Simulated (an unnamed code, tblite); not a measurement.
Forces on Ag(IH)(SiH3) (C₃H₇AgN₂Si) at its PBE-D4/def2-SVP geometry. Charge 0, multiplicity 1.

In the def2 sets Ag takes a core potential; there is no spin–orbit coupling. The xTB rows come from tblite. No other spin state of charge 0 was run. Another isomer (singlet) lies 0.06 eV lower at PBE-D4/def2-SVP; other spin states weren't run for this one.

GFN1-xTB (tblite), largest force 1.80 eV/Å:

```xyz
14
positions Å, forces eV/Å
Ag   -0.897    1.096   -0.439   -0.317    0.383   -0.151
C     0.402   -0.478    0.186    1.091   -1.329    0.529
C     1.275   -2.557    0.604    0.195    0.583    0.102
C     2.178   -1.632    1.064   -0.536   -0.166   -0.269
N     0.219   -1.825    0.082   -0.076    0.288   -0.033
N     1.618   -0.392    0.795   -0.250    0.108   -0.122
Si   -2.375    2.875   -1.142   -0.004    0.005   -0.003
H    -0.619   -2.225   -0.341    0.498    0.135    0.250
H     1.305   -3.650    0.608   -0.071    0.629   -0.030
H     3.150   -1.760    1.549   -0.554    0.134   -0.276
H     2.048    0.506    1.019   -0.163   -0.543   -0.087
H    -3.105    2.624   -2.451    0.296    0.427    0.809
H    -1.703    4.220   -1.366   -0.677   -0.681    0.056
H    -3.496    3.199   -0.169    0.568    0.028   -0.776
```

GFN2-xTB (tblite), largest force 2.11 eV/Å:

```
Ag -0.129 0.157 -0.062
C 1.281 -1.556 0.618
C 0.115 0.523 0.062
C -0.476 -0.081 -0.238
N -0.006 0.005 0.000
N -0.004 0.004 0.000
Si -0.190 0.231 -0.090
H 0.479 0.119 0.240
H -0.054 0.834 -0.019
H -0.738 0.133 -0.368
H -0.147 -0.523 -0.079
H 0.066 0.286 0.343
H -0.388 -0.231 -0.008
H 0.193 0.100 -0.397
```

PBE-D4/def2-TZVP (unnamed code), largest force 0.37 eV/Å:

```
Ag -0.035 0.042 -0.017
C 0.036 -0.045 0.019
C 0.253 -0.019 0.125
C -0.005 -0.282 -0.005
N -0.067 0.023 -0.033
N -0.014 0.076 -0.007
Si -0.065 0.077 -0.030
H 0.234 0.118 0.118
H -0.002 0.372 0.002
H -0.331 0.035 -0.166
H -0.125 -0.250 -0.065
H 0.074 0.022 0.129
H -0.063 -0.135 0.023
H 0.112 -0.033 -0.095
```

Wall times with 14 atoms in the input: PBE-D4/def2-TZVP single point in the unnamed code, 4.1 s on 4 threads, on Arm Neoverse V1. The hosts were shared with other jobs. The unnamed code was a development build.
